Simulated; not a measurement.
Computed with an electronic-structure code on PBE0-D4/def2-TZVP structures; ΔE is electronic, products minus reactants. CBS: MP2 limit from def2 TZ/QZ plus the TZ coupled-cluster correction, frozen cores. This one scheme is used for every species. Functionals use def2-TZVPP. Elements past krypton have def2 core potentials. For Nb outer-core shells are correlated without core-valence functions, which leaves a few kJ/mol of doubt a bond. One conformer a species, not always the lowest.

Consider the ligand exchange at the Nb–N bond: `[CH3][Nb]([NH2])([F])=[S]` + HCl → `[CH3][Nb]([F])(=[S])[Cl]` + NH₃.

```tsv
species	B97M-V energy (Eh)
`[CH3][Nb]([NH2])([F])=[S]`	-651.02394
HCl	-460.69783
`[CH3][Nb]([F])(=[S])[Cl]`	-1055.17852
NH₃	-56.57145
```

Work out ΔE.

ΔE = (-1055.17852) + (-56.57145) − (-651.02394) − (-460.69783) = -0.02820 Eh = -74.0 kJ/mol. CCSD(T)/CBS gives -66.3 kJ/mol.

Largest T1 diagnostic among the species: 0.023, so the coupled-cluster value is less sure than usual.

At CCSD(T), def2-SVP lies +10.1 kJ/mol from the extrapolated value and def2-TZVPP +2.1 kJ/mol. Leaving LDA and LC-ωPBE aside and taking each functional with its dispersion term where it has one, the values, not all of them listed here, spread over 11.8 kJ/mol, from B97M-V to CAM-B3LYP-D4. LDA lies +6.6 kJ/mol from PBE without D4.

Wall times of runs on species here (2 to 10 atoms): LC-wPBE/def2-TZVPP single point (2 runs), 0.75 to 2.4 s each; CCSD(T)/def2-TZVPP single point (4 runs), 0.25 s to 4.5 min each. They ran on 2 to 4 threads of various AMD EPYC, Arm Neoverse and Intel Xeon processors (where recorded). Some hosts were shared, so the times are rough. The program was a development build.
